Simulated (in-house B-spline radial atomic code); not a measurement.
**OLYP excitations of the astatine ion At⁷⁺**

Method: OLYP. Computed with an all-electron radial atomic-structure program (B-spline basis): linear response of the closed shell [Xe] 4f14 5d10 with the functional's adiabatic kernel; scalar-relativistic (spin-free one-electron X2C), finite nucleus, no spin-orbit coupling, no double excitations, S, P, D and F terms only; shells from n = 3 respond. Only terms of natural parity with L up to 3 were computed.

Spin-orbit coupling is strong here, so these LS terms don't match observed levels.

Command:
```bash
python run_td.py task.json out
```
Settings (radii: box in bohr, nucleus in fm):
```
Z                        85
electrons                78
configuration            [Xe] 4f14 5d10
hamiltonian              x2c
method                   optx,lyp
box_radius               12.81
rms_radius               5.53912
intervals                69
```

Time taken, with all properties: 9.3 s on 1 thread of Arm Neoverse N1, on a shared host.

The lowest states, in the order of their Tamm-Dancoff energies; the method's threshold (minus the highest occupied level) is 123.55 eV. Labels give the largest channel, * marks a mixed state, and oscillator strengths are full-response dipole values. Semilocal kernels can invert the small singlet-triplet splittings of Rydberg terms. Energies in eV:

| state | full response | Tamm-Dancoff | oscillator strength |
| --- | --- | --- | --- |
| 5d → 6s 3D | 28.630 | 28.670 | - |
| 5d → 6s 1D | 29.910 | 29.942 | - |
| 5d → 6p 3P | 46.52 | 46.57 | - |
| 5d → 6p 3F | 46.72 | 46.75 | - |
| 5d → 6p 1F | 47.45 | 47.46 | - |
| 5d → 6p 1P | 48.67 | 48.76 | 1.12 |
| 5d → 5f 3P | 63.93 | 64.00 | - |
| 5d → 5f 3F | 64.84 | 64.88 | - |
| 5d → 5f 1F | 66.70 | 66.75 | - |
| 5d → 6d 3S | 67.93 | 67.96 | - |
| 5d → 6d 3D | 68.19 | 68.20 | - |
| 5d → 6d 1D | 68.80 | 68.82 | - |
| 5d → 6d 1S | 73.24 | 73.70 | - |
| 5d → 7s 3D | 73.72 | 73.72 | - |
| 5d → 7s 1D | ? | ? | - |
| 5d → 5f 1P | 74.56 | 75.58 | 6.59 |
| 5d → 7p 3P | 81.82 | 81.83 | - |
| 5d → 7p 3F | 81.93 | 81.94 | - |
| 5d → 7p 1F | 82.16 | 82.16 | - |
| 5d → 7p 1P | ? | ? | ? |
| 5d → 6f 3P | 89.09 | 89.10 | - |
| 5d → 6f 3F | 89.36 | 89.36 | - |

Task: Where does 5d → 7p 1P lie?

Result: At 82.57 eV in full response, 82.62 eV in Tamm-Dancoff, oscillator strength 0.508.

Task: Where does 5d → 7s 1D lie?

Result: At 74.05 eV in full response, 74.05 eV in Tamm-Dancoff.

Task: How large is the singlet-triplet splitting of 5d → 6s (D terms) in Tamm-Dancoff?

Result: 1.27 eV, from the unrounded values.

Task: What polarisabilities and dispersion coefficient does the method give?

Result: Dipole 1.829 bohr³, quadrupole 3.191 bohr⁵, C6 7.44 hartree·bohr⁶ for two such species.
